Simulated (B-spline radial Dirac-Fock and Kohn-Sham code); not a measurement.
## Energy-loss ionisation edge O7 of Mc

System: the free moscovium atom, [Rn] 5f14 6d10 7s2 7p3 (predicted ground configuration). The computed values come from a B-spline atomic structure program: the first Born approximation with generalised oscillator strengths from a Dirac-Hartree-Slater potential (longitudinal and transverse terms; continuum final states only, so no white lines or fine structure). The edge is taken at 119.1 eV (orbital energy of the model).

Partial cross sections σ(β, Δ) in barn, integrated over a window Δ above the edge and up to the collection semi-angle β, for parallel illumination:

```
E₀ (kV)  β (mrad)  Δ = 25 eV  Δ = 50 eV  Δ = 100 eV  Δ = 200 eV  Δ = 300 eV
     60         5       4240      32400      146000      160000      161000
     60        20       8880      63200      297000      333000      336000
     60        50          ?          ?           ?           ?           ?
     80        10       5690      43300      202000      224000      226000
    100        10       5240      39700      187000      207000      209000
    100        50       8190      53400      255000      294000      302000
    120         5       3560      27900      129000      143000      143000
    120        10       4910      37000      175000      194000      196000
    120        50       7310      47800      228000      264000      271000
    200        20       5170      35200      168000      192000      195000
    200        50       5490      36300      174000      201000      207000
    200       100       5510      36400      174000      201000      207000
    300         5       2980      23200      110000      122000      123000
    300        10       3850      27800      133000      149000      151000
```

Q: Give the row for 60 kV and 50 mrad.

A: 11500 b for 25 eV, 74300 b for 50 eV, 353000 b for 100 eV, 407000 b for 200 eV, 416000 b for 300 eV.
